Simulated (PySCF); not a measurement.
An unknown is described by computed data only.

Formula: C3H14Si3.

* UV, first state: lowest singlet excitation: 6.64 eV (187 nm, f = 0.010) [TDDFT B3LYP/def2-SVPD]
* 13C NMR: chemical shifts (computed TMS as zero) by class: 13.3 (1 C), 5.9 (1 C), -11.2 (1 C) ppm [GIAO PBE0/pcSseg-1]
* NMR, other nuclei: isotropic shieldings of nuclei other than C and H, by class: 382 (1 Si), 416 (1 Si), 424 (1 Si) ppm [GIAO PBE0/pcSseg-1]
* Polarisability: 122.7 au [B3LYP/def2-SVPD]
* Triplet: lowest triplet excitation (Tamm–Dancoff): 6.42 eV [TDA B3LYP/def2-SVPD]
* Rotational structure: rotational constants A, B, C: 9.265, 0.456, 0.445 GHz [GFN2-xTB]

Electronic properties: PySCF, gas phase, density fitting. Levels stand in brackets. One conformer (not necessarily the lowest) at the GFN2-xTB geometry, without solvent, vibrations or thermal averaging. NMR classes are plain means over equivalent atoms (diastereotopic ones count apart unless rotation or inversion swaps them), as if these changed places fast.

Q: What is the compound? Reason from the data.

A: Numbering: `[SiH3:1][CH2:2][CH2:3][SiH2:4][CH2:5][SiH3:6]`. Its formula, C3H14Si3, gives 0 degrees of unsaturation, so no ring and no π bond. 3 carbons fall into 3 classes; from least to most shielded: sp3 carbon bound to silicon [C3] (13.3 ppm), sp3 carbon bound to silicon [C2] (5.9 ppm), sp3 carbon bound to silicon [C5] (-11.2 ppm). The other shieldings belong to: 382 ppm, SiH2 silicon [Si4]; 416 ppm, SiH3 silicon [Si1]; 424 ppm, SiH3 silicon [Si6]. By its constants the optimised geometry is an asymmetric top. Structure: `[SiH3]CC[SiH2]C[SiH3]`. Computed isomers that give other values at the same levels: `CC[Si@H]([SiH3])[SiH2]C` (rotational constant A: 1.515 GHz; this holds for the one conformer computed); `CC[SiH2][Si@H](C)[SiH3]` (rotational constant A: 2.057 GHz; this holds for the one conformer computed); `CC[Si](C)([SiH3])[SiH3]` (13C chemical shifts (computed TMS as zero) by class: 12.9 (1 C), 12.9 (1 C), -1.7 (1 C) ppm). The assignments are read from this structure; whether some other isomer fits the data as well wasn't checked.

The values belong to the conformer `[SiH3:1][CH2:2][CH2:3][SiH2:4][CH2:5][SiH3:6]`: Si1–C2–C3–Si4 179°, C2–C3–Si4–C5 180°, C3–Si4–C5–Si6 178°.

Run times: 5 timed runs behind this (inputs of 20 atoms) took 34 s to 2.2 min of wall time each (median 70 s), on one thread of various Arm Neoverse processors. Of these: PBE0/pcSseg-1 NMR shielding (2 runs), 34 to 39 s each; TDDFT B3LYP/def2-SVPD, 70 s; TDDFT PBE0/def2-SVPD, 1.7 min. Each time covers all that its run computed. The hosts were shared with other jobs.
